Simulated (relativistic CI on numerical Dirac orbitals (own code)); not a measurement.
# The 15-electron sequence from Cm LXXXII to Lr LXXXIX

Method of calculation: Dirac-Coulomb-Breit CI, KLI orbitals optimised for each configuration, model QED (radiative potential, 1s self-energy scaled to tabulated hydrogen-like ionisation energies), unscaled Slater integrals (own radial code, finite nucleus).

Configuration list (outside the closed core [Ne]): 3s2 3p3, 3s 3p4, 3s2 3p2 3d, 3p5, 3s 3p3 3d, 3s2 3p 3d2, 3s2 3d3, 3s 3p 3d3, 3p3 3d2, 3p2 3d3. Double excitations out of closed p, d and f shells are left out; levels of such configurations are missing from the list, as are those of other unlisted configurations, and high levels can miss mixing partners.

Energies above each ion's lowest level, in eV. Levels are followed by their leading LS label, which can pass from one level to another where the coupling changes.

| Ion | 3s2 3p3 2P°_3/2 | 3s2 3p2 3d 2D_3/2 | 3s2 3p2 3d 2D_5/2 | 3s2 3p3 4S°_3/2 | 3s2 3p3 2D°_5/2 |
| --- | --- | --- | --- | --- | --- |
| Cm LXXXII | 0 | 323.67 | 613.43 | 1270.4 | 1285.5 |
| Bk LXXXIII | 0 | 328 | 631.08 | 1341.5 | 1356.8 |
| Cf LXXXIV | 0 | 332.35 | 649.24 | 1416.2 | 1431.5 |
| Es LXXXV | 0 | 336.72 | 667.9 | 1494.6 | 1510 |
| Fm LXXXVI | 0 | 341.11 | 687.08 | 1576.9 | 1592.5 |
| Md LXXXVII | 0 | 345.52 | 706.8 | 1663.4 | 1679 |
| No LXXXVIII | 0 | 349.94 | 727.07 | 1754.3 | 1770 |
| Lr LXXXIX | 0 | 354.39 | 747.9 | 1849.7 | 1865.4 |

The lowest level keeps the configuration 3s2 3p3 and J = 3/2 throughout.

Between Z = 100 and 103 the energy of 3s2 3p2 3d 2D_3/2 follows a local power law Z^1.3. For orientation: electrostatic splittings inside a shell grow about linearly with the screened charge, excitations that change n as its square, and fine structure as its fourth power; written in Z itself the exponents are larger, since the screened charge grows faster in proportion.

Cost: 8 timed runs behind this took 0.53 to 0.55 s of wall time each (median 0.54 s), on one thread of Intel Xeon Platinum 8259CL (Skylake/Cascade Lake). The hosts were shared with other jobs, which can slow a run.
